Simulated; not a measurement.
Reactions of C$_{3}$H$_{7}$NO$_{2}$ (`N=C(O)CCO`).

Calculated with an electronic-structure code (gas phase, PBE0-D4/def2-TZVP geometries, no zero-point term in ΔE). CBS: MP2 limit from def2 TZ/QZ plus the TZ coupled-cluster correction, frozen cores. This one scheme is used for every species, atoms too. Functionals use def2-TZVPP. B3LYP here is the variant with VWN-RPA as its local correlation; programs differ in this. Open shells (•) are unrestricted, without spin–orbit coupling. Spin–orbit coupling would lower the free atoms: a little for C, O. Elements past krypton have def2 core potentials. For Te outer-core shells are correlated without core-valence functions, so the limit isn't a true one: a few kJ/mol of doubt a bond, and 10 to 20 or more in all where bonds break to atoms. One conformer a species, not always the lowest.

| reaction | B3LYP-D4 (kcal/mol) | HF/CBS(def2) (kcal/mol) | CCSD(T)/CBS(def2) (kcal/mol) |
| --- | --- | --- | --- |
| `N=C(O)CCO` + disilane → `N=C(O)[SiH2][SiH3]` + ethanol | -1.5 | -0.2 | -0.9 |
| `N=C(O)CCO` + `[NH2][AlH2]` → `N=C(O)[NH][AlH2]` + ethanol | -2.3 | -5.0 | -0.6 |
| `N=C(O)CCO` + `NCS` → `NCSCO` + `CC(=N)O` | -3.9 | -2.9 | -2.8 |
| `N=C(O)CCO` → `CC(O)NC=O` | -8.1 | -9.3 | -5.9 |
| `N=C(O)CCO` + H₂ → `CC(=N)O` + CH₃OH | -11.8 | -18.3 | -11.0 |
| `N=C(O)CCO` → `COC(O)C=N` | 19.3 | 17.1 | 19.5 |
| `N=C(O)CCO` + H₂Te → `OC[TeH]` + `CC(=N)O` | 0.1 | 1.9 | 0.4 |
| `N=C(O)CCO` → `COCC(=N)O` | 9.6 | 8.0 | 11.3 |
| `N=C(O)CCO` → 3 C• + 7 H• + N• + 2 O• | 1250.3 | 863.2 | 1249.5 |
| `N=C(O)CCO` + `OCCO` → `OCCOCCO` + `N=CO` | 12.6 | 9.2 | 13.9 |

Largest T1 diagnostic: 0.015, for `N=C(O)[SiH2][SiH3]`.

Wall times of runs on species here (2 to 17 atoms): PBE0-D4/def2-TZVPP single point (19 runs), 0.05 to 13 s each on 2 to 4 threads, plus one NVIDIA H100 GPU for one of the runs; PBE0-D4/def2-TZVP vibrational analysis (11 runs), 0.15 s to 4 min each on 2 to 4 threads. They ran on various AMD EPYC, Arm Neoverse and Intel Xeon processors (where recorded). Some hosts and some GPUs were shared, so the times are rough. The program was a development build.
